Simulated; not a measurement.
Stepwise reaction of `[OH][GeH]([F])[F]` with methanol, as a gas-phase model of exchange steps in deposition or etching. ΔE in kJ/mol.

Isolated molecules relaxed with PBE0-D4/def2-TZVP; ΔE leaves out vibrations. CCSD(T)/CBS adds triple-zeta CCSD(T) − MP2 to the extrapolated MP2 energy (def2 sets, frozen cores). This one scheme is used for every species. Functionals use def2-TZVPP. B3LYP here is the variant with VWN-RPA as its local correlation; programs differ in this. For Ge outer-core shells are correlated without core-valence functions, which leaves a few kJ/mol of doubt a bond. Scalar relativity is left out up to krypton. One conformer a species, not always the lowest.

```tsv
step	reaction	PBE-D4	B3LYP-D4	ωB97M-V	CCSD(T)/CBS
1	`[OH][GeH]([F])[F]` + CH₃OH → `C[O][GeH]([OH])[F]` + H–F	28.4	28.4	29.4	21.2
```

Task: Give the row of step 2, `C[O][GeH]([OH])[F]` + CH₃OH → `C[O][GeH]([OH])[O]C` + H–F. (Estimate.)

Result: the program gave:
| step | reaction | PBE-D4 | B3LYP-D4 | ωB97M-V | CCSD(T)/CBS |
| --- | --- | --- | --- | --- | --- |
| 2 | `C[O][GeH]([OH])[F]` + CH₃OH → `C[O][GeH]([OH])[O]C` + H–F | 33.6 | 34.0 | 34.7 | 26.3 |

Task: By hand: ΔE of the 2 steps together at CCSD(T)/CBS.

Result: (21.2) + (26.3) = 47.5 kJ/mol, or 23.8 kJ/mol a step.

In ΔE each step is higher than the one before. All are uphill at CCSD(T)/CBS. PBE-D4 differs from CCSD(T)/CBS by 7.2 to 7.3 kJ/mol a step. Isolated molecules leave out the surface, adducts and barriers. Largest T1 diagnostic: 0.012.

Wall times of runs on species here (2 to 14 atoms): PBE0-D4/def2-TZVPP single point (5 runs), 0.15 to 4 s each on 2 threads, plus one NVIDIA H100 GPU for one of the runs; PBE0-D4/def2-TZVP vibrational analysis (3 runs), 1.2 to 73 s each on 2 threads. The processor was AMD EPYC 7R13 (where recorded). Some hosts and some GPUs were shared with other jobs. The program was a development build.
